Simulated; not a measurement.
Program: an electronic-structure code.

Input:

```yaml
crystal:
  periodic: [false, false, false]
  atoms:
    - { symbol: F, position_ang: [-0.194349, -2.494994, 0.609915] }
    - { symbol: B, position_ang: [0.054428, -1.236552, 0.322365] }
    - { symbol: Al, position_ang: [1.515291, 0.154225, 0.494098] }
    - { symbol: Si, position_ang: [-1.006665, 0.364484, -0.035164] }
    - { symbol: H, position_ang: [2.82706, 1.095366, 0.343384] }
    - { symbol: H, position_ang: [-1.728782, 0.75219, -1.18751] }
    - { symbol: H, position_ang: [0.189138, 1.245334, -0.267712] }
basis:
  gaussian: { orbitals: cc-pVDZ }
hamiltonian:
  xc: hf
md:
  timestep: 0.5
  n_steps: 25
  ensemble: nvt_langevin
  initial_velocities: maxwell_boltzmann
  seed: 657845
```

Launched with:

```bash
$ dft run input.yaml --threads 1 --pin off --max-ram 2048MiB --backend cpu --events-out ev --progress --plain --runs-dir out
```

Q: What happens when this is run?

A: The program refused the input.

```
Error: invalid value for `md.temperature`: is required — the nvt_* ensembles, npt_langevin and the maxwell_boltzmann velocity draw need a target temperature in K
```

The run behind this (7 atoms in its input) lasted 0.02 s of wall time on one thread of Intel Xeon 6975P-C (Granite Rapids). The host was shared, so the time is rough. The program was a development build.
